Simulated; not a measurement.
The numbers below are computed, except where a source is named.
Am LXXXII, 14 electrons, occupied as [Ne] 3s2 3p2.

Level of theory: scalar-relativistic Kohn-Sham, PBEsol, spin-polarised, spherical densities, finite nucleus; open shells are filled with parallel spins first (spin-orbit coupling, left out, can overturn this in heavy ions); Fermi nuclear charge, rms radius 5.9048 fm (a radial shooting solver on a logarithmic mesh with Libxc functionals).

Energy parts (hartree):
total: -21313.1918
kinetic: 26791.6122
electron-nucleus: -49420.2515
Hartree: 1526.8608
exchange-correlation: -211.4133

Orbitals (lengths in bohr, moments of r in powers of bohr; r(max) is where P^2 peaks):
orbital  occ.  eigenvalue (hartree)    r(max)
1s up       1             -4898.552  0.007664
1s down     1             -4898.141  0.007664
2s up       1             -1151.541   0.04573
2s down     1             -1151.226   0.04574
2p up       3             -997.2894   0.03931
2p down     3             -996.8650   0.03933
3s up       1             -464.7834    0.1249
3s down     1             -463.4020    0.1249
3p up       2             -420.4183    0.1265
3p down     0             -419.0527    0.1265

The highest occupied level is 3p up at -11440.2 eV. Spin moment in Bohr magnetons: 2. The density falls to 0.001 e/bohr^3 at r = 0.42 bohr. The spin density at the nucleus is -397.7 e/bohr^3 (1s -475.7, 2s 28.3, 3s 49.6). The electron density at the nucleus is 8.717e+06 e/bohr^3 (large components only). Summed over all electrons, <r^2> = 0.1074 bohr^2, which gives a Langevin (diamagnetic) susceptibility term of -0.0851 x 10^-6 cm^3/mol.

Run time: the calculation behind this took 0.1 s of wall time on one thread (processor not recorded).
